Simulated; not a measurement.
Question: Ionisation of the thorium ion Th78+, [Ne] 3s2, to [Ne] 3s1 as the strength of local exchange is varied. All-electron calculation, scalar-relativistic Kohn-Sham, Slater X-alpha exchange (alpha = 2/3 is LDA exchange), no correlation, spin-polarised, spherical densities, point nucleus. Program: a radial shooting solver on a logarithmic mesh with Libxc functionals.

alpha  E(Th78+) (hartree)  exchange (hartree)  IE (eV)  -e of the level emptied (eV)  <r> of it (bohr)
0.583         -18013.7595           -151.2854  11360.6                  11292.6 (3s)            0.1416
0.643         -18029.5528           -166.9576  11374.4                  11307.9 (3s)            0.1415
0.667         -18035.8728           -173.2319  11380.0                  11314.1 (3s)            0.1415
0.739         -18054.8425           -192.0730  11396.6                  11332.4 (3s)            0.1413
0.866         -18088.3375           -225.3740  11426.0                  11364.9 (3s)            0.1411
0.869         -18089.1293           -226.1617  11426.7                  11365.6 (3s)            0.1411
0.892         -18095.2002           -232.2021  11432.0                  11371.5 (3s)            0.1410
?             -18059.8507           -197.0496  11401.0                  11337.3 (3s)            0.1413

Which alpha was used in the last row?

Answer: alpha = 0.758. NIST Atomic Spectra Database: 11340 +/- 120 eV (theoretical). The central value is not met in this range of alpha.

Beside tabulated values, note that scalar-relativistic runs lack spin-orbit coupling.

Time and hardware: 16 timed runs behind this took 0.12 to 0.13 s of wall time each (median 0.12 s), on one thread (processor not recorded).
